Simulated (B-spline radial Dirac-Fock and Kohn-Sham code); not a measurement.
# Ac³⁺: non-radiative channels of the M3 vacancy

System: the Ac³⁺ ion in the configuration 1s2 2s2 2p6 3s2 3p6 3d10 4s2 4p6 4d10 4f14 5s2 5p6 5d10 6s2 6p6.

Model: one-electron (LDA, Dirac) transition rates at Dirac-Fock energies. Program: a radial B-spline solver. Kinetic energies are configuration averages from the vacuum level; the two-hole energies are estimated from single-hole states.

| transition | kinetic energy (eV) | width (meV) | share (%) |
| --- | --- | --- | --- |
| M3-M4N6 | 159.0 | 203 | 2.0 |
| M3-M4N7 | 166.3 | 291 | 2.9 |
| M3-M5N6 | 307.5 | 2610 | 25.8 |
| M3-M5N7 | 318.1 | 3180 | 31.4 |
| M3-M4O3 | 319.6 | 127 | 1.3 |
| M3-M5O1 | 364.3 | 278 | 2.7 |
| M3-M5O2 | 425.6 | 286 | 2.8 |
| M3-M5O3 | 470.2 | 316 | 3.1 |
| M3-M5O4 | 563.8 | 100 | 1.0 |
| M3-M5O5 | 570.7 | 148 | 1.5 |
| M3-M5P1 | 615.3 | 55.3 | 0.5 |
| M3-M5P2 | 635.7 | 49.9 | 0.5 |
| M3-M5P3 | 644.2 | 53.9 | 0.5 |
| M3-N1N3 | 1651.1 | 78.5 | 0.8 |
| M3-N2N3 | 1801.8 | 99.5 | 1.0 |
| M3-N3N3 | 1993.6 | 127 | 1.3 |
| M3-N3N4 | 2242.9 | 190 | 1.9 |
| M3-N3N5 | 2281.3 | 246 | 2.4 |
| M3-N2N7 | 2422.1 | 63.4 | 0.6 |
| M3-N3N6 | 2606.4 | 183 | 1.8 |
| M3-N3N7 | 2616.0 | 209 | 2.1 |
| M3-N4N7 | 2864.0 | 58.0 | 0.6 |
| M3-N6N7 | 3227.7 | 213 | 2.1 |
| M3-N7N7 | 3237.3 | 84.8 | 0.8 |

Coster-Kronig rates are the weakest part of this model and often come out 1.5 to 2.5 times too large. The listed channels hold 91 % of the non-radiative rate. Summed by principal shells, of 10.1 eV in all: MMN 62.1 %, MNN 17.8 %, MMO 13.8 %, MNO 3.7 %, MMP 1.9 %, MNP 0.4 %.

Values without a named source are computed, but for edge energies of neutral atoms, which are taken from tables.
